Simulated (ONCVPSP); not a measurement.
**Ac (Z = 89): one change to an ONCV potential, before and after**

| Property | Result |
| --- | --- |
| Element | Ac |
| Generator | ONCVPSP 4.0.1 |
| Type | optimised norm-conserving Vanderbilt (ONCV) |
| Functional | LDA (Perdew-Zunger) |
| Relativity | scalar-relativistic |
| Frozen core | [Xe] 4f14 5d10 |
| Valence charge | 11 |
| Reference configuration | 6s2 6p6 6d1 7s2 |
| Partial waves | 6s+7s: rc 2.30 bohr, ncon 4, nbas 8, qcut 4.2 1/bohr, 2 projectors; 6p: rc 2.80 bohr, ncon 3, nbas 7, qcut 3.9 1/bohr, 2 projectors, debl 0.5 Ha; 6d: rc 3.15 bohr, ncon 4, nbas 9, qcut 3.1 1/bohr, 2 projectors, debl 0.9 Ha; f scattering state at 0.21 Ha: rc 2.95 bohr, ncon 4, nbas 7, qcut 4.3 1/bohr, 1 projector |
| Local potential | polynomial inside 1.90 bohr (lpopt 5, dvloc0 0 Ha) |
| Core correction | polynomial model core, fcfact 0.2 |

In the p channel the program set the typed energies aside and used -0.744, 0.250 Ha. In the f channel the program set the typed energies aside and used -0.004 Ha.

All-electron outer shells of the reference configuration (LDA (Perdew-Zunger), scalar-relativistic, ld1.x):

| shell | level (eV) | outermost node (bohr) | outermost maximum (bohr) |
| --- | --- | --- | --- |
| 6s | -40.82 | 0.83 | 1.45 |
| 6p | -20.25 | 0.95 | 1.75 |
| 7s | -4.09 | 1.90 | 3.71 |
| 6d | -2.38 | 1.17 | 2.65 |

Change: s: ncon 5, nbas 9.

Cutoffs: the cutoffs (Ha) at which the residual kinetic energy of the hardest occupied pseudo-wave falls to 1 and 0.1 mHa per electron; they do not see the model core or the augmentation charge, which bear on the density cutoff. Errors are all-electron minus pseudo energies relative to the spin-unpolarised reference configuration.

Task: How do hardness, ghosts and transferability respond?

Result: The potential gets harder (7.8 Ha and 19 Ha → 9.7 Ha and 38 Ha); of the 3 tests that both files solve, the error grows in 0 and shrinks in 1 by more than 15 % and 0.3 meV (median size 8.7 → 7.2 meV); neither file shows a bound ghost.

```tsv
quantity	base	changed
cutoff, loose	7.8 Ha	9.7 Ha
cutoff, tight	19 Ha	38 Ha
loose cutoff by channel	s 7.8 Ha, p 3.8 Ha, d 3.6 Ha	s 9.7 Ha, p 3.8 Ha, d 3.6 Ha
bound ghosts	none	none
GHOST(+) flags under 300 eV	s at 51.9 eV	s at 58.3 eV
tests with a reliable result	3 of 4	3 of 4
error for 6s2 6p6 6d1 7s1, meV [ΔE 6.46 eV]	-2.4	-2.2
error for 6s2 6p6 6d1 7s0, meV [ΔE 17.99 eV]	-8.7	-7.2
error for 6s2 6p6 6d2 7s0, meV [ΔE 7.83 eV]	-15	-13
s: phases at 2.34 bohr within 0.05 rad from the reference energy up to (Ha; the scan ends near 5)	1.3	2.0
p: phases at 2.85 bohr within 0.05 rad from the reference energy up to (Ha; the scan ends near 5)	2.3	2.3
d: phases at 3.19 bohr within 0.05 rad from the reference energy up to (Ha; the scan ends near 5)	3.2	3.2
f: phases at 2.99 bohr within 0.05 rad from the reference energy up to (Ha; the scan ends near 5)	0.3	0.3
rms error of d²Exc/dni dnj with the model core, mHa	0.30	0.45
```

Base: The cutoffs count occupied waves only; projector 1 of the f channel, the hardest unoccupied one, needs 20 Ha at the loose tolerance.

Run time: the ONCVPSP run behind this needed 5.7 s of wall time on one thread (processor not recorded).
